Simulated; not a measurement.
H4B2N, SMILES `B[B-]N` (charge -1, multiplicity 3).

Cartesian coordinates (Å):
SMILES: B[B-]N
```xyz
7

B      1.3841    -0.1243    -0.0037
B     -0.0432     0.5493    -0.4072
N     -1.3929     0.2339    -0.0777
H      2.4772     0.2608    -0.3668
H      1.3951    -1.1120     0.7321
H     -2.1936     0.7429    -0.4002
H     -1.6268    -0.5506     0.5235
```
Charge -1, spin multiplicity 3.

Problem. Give the CASSCF energy and the corrected energy for frozen-core SC-NEVPT2@CASSCF(2e,2o)/aug-cc-pVTZ // PBE0-D3(BJ)/def2-TZVPD.

Solution. 
```yaml
CASSCF energy: -106.1187 Ha
corrected_energy: -106.5434 Ha
```
